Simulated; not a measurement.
Br3+, 32 electrons, occupied as [Ar] 3d10 4s2 4p1 4d1 (not the ground configuration). Method: scalar-relativistic Kohn-Sham, LDA (Slater exchange, Perdew-Zunger correlation), spin-polarised, spherical densities, point nucleus; open shells are filled with parallel spins first; computed with a radial shooting solver on a logarithmic mesh with Libxc functionals.

Normalised radial functions P(r) = r R(r), r in bohr:

r,3p down,4p down,4d up
0.003283,0.0059,0.0020,0.0000
0.004309,0.0097,0.0033,0.0000
0.005656,0.0159,0.0054,0.0000
0.007483,0.0264,0.0090,0.0001
0.009822,0.0429,0.0147,0.0002
0.01289,0.0689,0.0236,0.0004
0.01706,0.1107,0.0378,0.0008
0.02239,0.1716,0.0587,0.0018
0.02939,0.2587,0.0884,0.0037
0.03858,0.3754,0.1281,0.0075
0.05104,0.5215,0.1776,0.0151
0.067,0.6671,0.2263,0.0288
0.08794,0.7691,0.2589,0.0524
0.1164,0.7504,0.2480,0.0914
0.1527,0.5287,0.1652,0.1459
0.2005,0.0688,0.0002,0.2130
0.2631,-0.5560,-0.2138,0.2781
0.3482,-1.1538,-0.3907,0.3142
0.457,-1.4369,-0.4033,0.2867
0.5998,-1.3163,-0.1948,0.1760
0.7936,-0.8989,0.1998,-0.0237
1.042,-0.4588,0.6013,-0.2728
1.367,-0.1652,0.8358,-0.5191
1.795,-0.0387,0.8012,-0.6803
2.375,-0.0049,0.5451,-0.6774
3.117,-0.0003,0.2607,-0.5073
4.091,0.0000,0.0808,-0.2711
5.413,0.0000,0.0136,-0.0912
7.106,0.0000,0.0012,-0.0182

3p down: eigenvalue -214.90 eV, 1 radial node at r = 0.207 bohr, <r> = 0.564 bohr, 90 % of the charge inside 0.861 bohr. 4p down (empty): eigenvalue -41.041 eV, 2 radial nodes at r = 0.201, 0.696 bohr, <r> = 1.73 bohr, 90 % of the charge inside 2.56 bohr. 4d up: eigenvalue -23.182 eV, 1 radial node at r = 0.771 bohr, <r> = 2.39 bohr, 90 % of the charge inside 3.58 bohr.

The run behind this took 0.23 s of wall time on one thread (processor not recorded).
